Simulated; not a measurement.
Consider the cleavage of the Al–Sn bond: `[CH3][SnH]([AlH2])[SiH3]` + `O[SiH2]S` → `[AlH2][O][SiH2]S` + `[CH3][SnH2][SiH3]`.

Calculated with an electronic-structure code (gas phase, PBE0-D4/def2-TZVP geometries, no zero-point term in ΔE). CCSD(T)/CBS is the MP2 limit (def2-TZVPP, def2-QZVPP) plus CCSD(T) − MP2 in def2-TZVPP, frozen cores. Functionals use def2-TZVPP. def2 core potentials past Kr. For Sn outer-core shells are correlated without core-valence functions, which leaves a few kJ/mol of doubt a bond. Each species was taken in one conformer, which may not be the lowest.

(1) Is it downhill or uphill in electronic energy at CCSD(T)/CBS, and by how much? (An estimate is asked.)

(2) What do these levels give: LDA (SPW92), PBE0-D4, r2SCANh-D4, PBE-QIDH, r2SCAN0, CCSD/def2-SVP? (Best estimate.)

Largest T1 diagnostic among the species: 0.012.

Results:

(1) The calculation gave: Downhill: ΔE = -117.1 kJ/mol.

(2) The program gave: LDA (SPW92) -103.6, PBE0-D4 -105.4, r2SCANh-D4 -118.0, PBE-QIDH -114.7, r2SCAN0 -118.2, CCSD/def2-SVP -130.3 kJ/mol.

From PBE to PBE0 (25 % exact exchange), in def2-TZVPP and without D4, ΔE moves by −5.4 kJ/mol. Leaving LDA and LC-ωPBE aside and taking each functional with its dispersion term where it has one, the values, not all of them listed here, spread over 33.2 kJ/mol, from B97M-V to PBE-D4. LDA lies −3.8 kJ/mol from PBE without D4.

Wall times of runs on species here (7 to 13 atoms): PBE-D4/def2-TZVPP single point (4 runs), 2.2 to 3.9 s each; PBE0-D4/def2-TZVP vibrational analysis (4 runs), 1.9 to 3.9 min each. They ran on 2 to 4 threads of various AMD EPYC, Arm Neoverse and Intel Xeon processors (where recorded). Some hosts were shared, so the times are rough. The program was a development build.
